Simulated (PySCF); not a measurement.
# What settings do to a single point of Ce(NCS)4

The sound run of Ce(NCS)4 (singlet) uses PySCF 2.14.0, RKS TPSS, Ce lcecp-2-SVP with ECP46, N def2-SVP, C def2-SVP, S def2-SVP; non-relativistic Hamiltonian with scalar-relativistic core potentials where named; density fitting; no spin-orbit coupling, grid (50, 194), threshold 1e-8 Eh and 55 cycles, at the relaxed geometry:

```xyz
13

Ce    0.0000    0.0000    0.0000
N     1.2763    1.2763    1.2763
C     1.9801    1.9801    1.9801
S     2.8933    2.8933    2.8933
N    -1.2763   -1.2763    1.2763
C    -1.9801   -1.9801    1.9801
S    -2.8933   -2.8933    2.8933
N     1.2763   -1.2763   -1.2763
C     1.9801   -1.9801   -1.9801
S     2.8933   -2.8933   -2.8933
N    -1.2763    1.2763   -1.2763
C    -1.9801    1.9801   -1.9801
S    -2.8933    2.8933   -2.8933
```

There Ce1 has a Mulliken charge of 1.62 e and the dipole about the centre of mass is 0.00 D. Each run below changes one thing and starts from free metal ions and neutral atoms unless it says otherwise; with 55 cycles, smearing, a level shift and second-order steps follow where DIIS fails, and their cycles count. Energy shifts count from the sound run. On f atoms grids over 110 angular points are at least (60, 302).

```tsv
change	outcome	cycles	energy shift (eV)	largest force component (eV/Å)	charge on Ce1 (e)	dipole about the centre of mass (D)
grid (15, 26)	converged	13	2.76	1.85	1.45	0.00
C9 put 1.1 Å from Ce1, limit 86 cycles	not converged	86	–	–	–	–
threshold 1e-06	converged	11	0.0000	0.00	1.62	0.00
```

**Question.** How does the run with this change end: start from a density of up to 30 smeared cycles (not counted)?

**Answer.** outcome converged, cycles 8, energy shift (eV) 0.0000, largest force component (eV/Å) 0.00, charge on Ce1 (e) 1.62, dipole about the centre of mass (D) 0.00.

Unsound on purpose, so not properties of the compound: grid (15, 26).

Forces carry noise of the integration grid, about 0.01 to 0.03 eV/Å.

No frequency check is given that shows the relaxed geometry to be a minimum.

Cost: 6 timed runs behind this (inputs of 13 atoms; 1 unconverged or failed) lasted 7.2 to 72 s of wall time each (median 35 s), on 4 threads of AMD EPYC 9R45 (Zen 5). The hosts were shared, so the times are rough.
